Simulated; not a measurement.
Reactions of C$_{3}$H$_{7}$BFN, SMILES `CC(BN)=CF`.

Gas-phase electronic energies from the program, PBE0-D4/def2-TZVP geometries. CBS: MP2 limit from def2 TZ/QZ plus the TZ coupled-cluster correction, frozen cores. This one scheme is used for every species. Double bonds are as drawn, so ΔE can hold a change between cis and trans. DFT in def2-TZVPP. B3LYP here is the variant with VWN-RPA as its local correlation; programs differ in this. For Se outer-core shells are correlated without core-valence functions, which leaves a few kJ/mol of doubt a bond. Scalar relativity is left out up to krypton. One conformer a species, not always the lowest.

| reaction | B2PLYP (kJ/mol) | B3LYP-D4 (kJ/mol) |
| --- | --- | --- |
| `C/C(BN)=C\F` + H₂Se → `NB[SeH]` + `C/C=C\F` | -34 | -30 |
| `C/C(BN)=C\F` + `CCN` → `NBCCN` + `C/C=C\F` | 32 | 33 |
| `C/C(BN)=C\F` + propane → `CC(C)BN` + `C/C=C\F` | 39 | 39 |
| `C/C(BN)=C\F` + CH₃OH → `CO/C(C)=C\F` + `BN` | 84 | 81 |

Question: Give the CCSD(T)/CBS values in the same order. (An estimate is asked.)

Answer: Computed: -34, 31, 36, 90 kJ/mol.

Largest T1 diagnostic: 0.012, for `BN`.

Wall-clock times of runs on species here (3 to 15 atoms): PBE0-D4/def2-TZVPP single point (11 runs), 0.56 to 3.5 s each; CCSD(T)/def2-TZVPP single point (11 runs), 1.4 s to 14 min each. They ran on 2 to 4 threads of various AMD EPYC, Arm Neoverse and Intel Xeon processors (where recorded). Some hosts were shared, so the times are rough. The program was a development build.
